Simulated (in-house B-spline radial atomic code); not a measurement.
## The francium ion Fr⁶⁰⁺: [Ar] 3d9

Method: Dirac-Kohn-Sham BLYP, spherical fractional occupations, Fermi nucleus of rms radius 5.6951 fm. Calculated with a B-spline radial code for spherical atoms.

Z_r = [3n² - l(l+1)]/(2<r>); Z_e = n√(-2ε); the last column is Slater's effective charge. Values are occupation-weighted means over j. An effective charge above Z reflects the relativistic contraction of the inner shells.

```csv
shell,electrons,ε (eV),<r> (bohr),Z_r,Z_e,Slater
1s,2,-104930,0.0148,101.34,87.82,86.70
2s,2,-22206,0.0613,97.88,80.80,82.85
2p,6,-19596,0.05625,88.89,75.90,82.85
3s,2,-8036.7,0.1559,86.58,72.91,75.75
3p,6,-7279.3,0.1569,79.68,69.39,75.75
3d,9,-6508.2,0.1424,73.75,65.61,66.20
```

The least bound orbital is 3d5/2 at -6448 eV, while the most diffuse is 3p3/2 (<r> = 0.1621 bohr against 0.1442 bohr): energy order and size order differ.

Spin-orbit splittings of the orbital energies (j = l + 1/2 above j = l - 1/2 when positive): 2p 2930 eV, 3p 705.8 eV, 3d 150.9 eV.

For the 1s electron the small component carries 11.2 % of the norm, the zero-frequency Breit interaction raises the level by 415.3 eV, self-energy by 280.5 eV, and vacuum polarisation lowers it by 64.62 eV.

The calculation behind this took 0.46 s on one thread (processor not recorded).
